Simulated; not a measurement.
Harmonic frequencies (cm⁻¹) at PBE0-D4/def2-TZVP from the program: 126, 166, 209, 267, 277, 303, 333, 506, 605, 817, 827, 928, 1013, 3915, 3923.

Each molecule was computed in one conformer, which needn't be the lowest.

(1) Which molecule is it?
A. `C#C[SiH3]`
B. `O[Si](O)(Cl)Cl`
C. `O[Si](O)(O)F`
D. `N#C[Si](Cl)(Cl)C#N`

## Answers

(1) B.

Wall-clock times of runs on species here: PBE0-D4/def2-TZVP vibrational analysis (4 runs), 29 s to 2.1 min each. They ran on 2 to 4 threads of Arm Neoverse V2 (where recorded). Some shared hosts; development build.
